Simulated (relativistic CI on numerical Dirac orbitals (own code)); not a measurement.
Computed by Dirac-Coulomb-Breit CI, separate exchange-only KLI orbitals for each configuration, QED by a radiative potential, unscaled Slater integrals (own radial code, finite nucleus).

The strongest absorption lines from the ground level of an ion, among the configurations computed and to levels below about 3370 eV (vacuum wavelength in nm, gf): 0.37895 (0.44), 0.37913 (0.44), 1.1914 (1.5), 1.1953 (0.38), 1.2588 (0.37), 2.3741 (0.4), 2.4083 (1.1), 2.4455 (0.62).

Which ion is it?
A. At LXVII
B. Au LXI
C. Bk LXXIX
D. At LXIX

A. At LXVII has 19 electrons and the ground level 3s²3p⁶3d ²D3/2; the strongest line goes to 3s²3p⁵3d² ²D°3/2. The pattern of lines fixes the number of electrons, and along that sequence the line energies rise steadily with the charge (about as its square where n changes within one kind of shell, about linearly where n is kept but much faster in heavy ions where fine structure, which grows about as Z⁴, sets the gap, and irregularly where shells cross), which fixes Z. Configurations outside the model, such as inner-shell arrays, can give stronger lines. At this charge energies of transitions that change n are usually good to better than 1 %, and those within a shell (Δn = 0) to a few per cent.

LS names give the leading component of a level, which can be under half, so a name can repeat, a term be missing and a line seem to break the LS rules.

Run time: the run behind this took 0.81 s on one thread of Arm Neoverse N1. The host was shared with other jobs, which can slow a run.
